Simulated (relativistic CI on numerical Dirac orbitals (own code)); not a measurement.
# Slater and spin-orbit integrals, Sg LX

These numbers are calculated, not measured: Dirac-Coulomb-Breit CI, separate exchange-only KLI orbitals for each configuration, a model potential for QED, unscaled Slater integrals (own radial code, finite nucleus).

Slater integrals F^k, G^k are unscaled and averaged over j, outside the closed core [Ar] 3d10; ζ comes from projecting the Hamiltonian with its Breit term on Σ l·s of the shell.

- 4s2.4p6.4d10.4f: ζ(4f) = 79361 cm⁻¹; <r>(4f) = 0.2393, <r^2>(4f) = 0.06472 (bohr units).
- 4s2.4p6.4d9.4f2: ζ(4d) = 358870, F^2(4f,4f) = 447650, F^4(4f,4f) = 294620, F^6(4f,4f) = 216420, F^2(4d,4f) = 385410, F^4(4d,4f) = 249460, G^1(4d,4f) = 374620, G^3(4d,4f) = 264170, G^5(4d,4f) = 195890, ζ(4f) = 78913 cm⁻¹; <r>(4d) = 0.261, <r^2>(4d) = 0.07809, <r>(4f) = 0.2396, <r^2>(4f) = 0.06487 (bohr units).
- 4s2.4p5.4d10.4f2: ζ(4p) = 3.3118e+06, F^2(4f,4f) = 447640, F^4(4f,4f) = 294610, F^6(4f,4f) = 216410, F^2(4p,4f) = 393350, G^2(4p,4f) = 302830, G^4(4p,4f) = 224370, ζ(4f) = 78717 cm⁻¹; <r>(4p) = 0.2571, <r^2>(4p) = 0.07542, <r>(4f) = 0.2396, <r^2>(4f) = 0.06487 (bohr units).

Averages of the first 10 configurations, taken without configuration mixing, which lowers the lowest level and can move excited configurations by several eV; other configurations of the list can lie among them:

| Configuration | Parity | States | Average energy above the lowest level (eV) |
| --- | --- | --- | --- |
| 4s2.4p6.4d10.4f | odd | 14 | 20.6 |
| 4s2.4p6.4d9.4f2 | even | 910 | 455.3 |
| 4s2.4p5.4d10.4f2 | odd | 546 | 1060.6 |
| 4s2.4p6.4d10.5s | even | 2 | 713.8 |
| 4s2.4p4.4d10.4f3 | odd | 5460 | 2102.3 |
| 4s2.4p6.4d10.5p | odd | 6 | 985.8 |
| 4s.4p6.4d10.4f2 | even | 182 | 1690.4 |
| 4s2.4p6.4d9.4f.5s | odd | 280 | 1143.3 |
| 4s2.4p6.4d8.4f2.5s | even | 8190 | 1577.3 |
| 4s2.4p6.4d10.5d | even | 10 | 1250.6 |

The run behind this took 1.5 s of wall time on one thread (processor not recorded).
